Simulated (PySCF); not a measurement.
C₂H₇AlO₂, SMILES C[O][AlH][O]C. Heavy atoms are numbered as in [AlH:1]([O:3][CH3:4])[O:8][CH3:9]. Hydrogens are named by the atom that carries them.

Geometry: B3LYP-D3(BJ)/def2-SVP. The structure was generated by enumeration; whether it is a known compound was not checked. Other conformers were not sampled.

Computed with PBE/def2-TZVP run with PySCF.

ESP charges are fitted to the potential on shells at 1.4 to 2.0 van der Waals radii. Atomic charges (e), one atom of each kind:

```csv
atom,Löwdin,IAO,ESP fit,meta-Löwdin
Al1 (AlH),0.03,?,0.91,0.93
H on Al1,-0.10,?,-0.26,-0.13
O3,0.10,-0.63,-0.48,-0.59
C4 (CH3),-0.38,-0.20,0.03,-0.12
H on C4,0.11,?,0.04,0.11
```

### Question
What belongs in the gaps? (An estimate is asked for; the answer gives what the named calculation found.)

### Answer

- Al1 (AlH), IAO: 1.06
- H on Al1, IAO: -0.20
- H on C4, IAO: 0.14
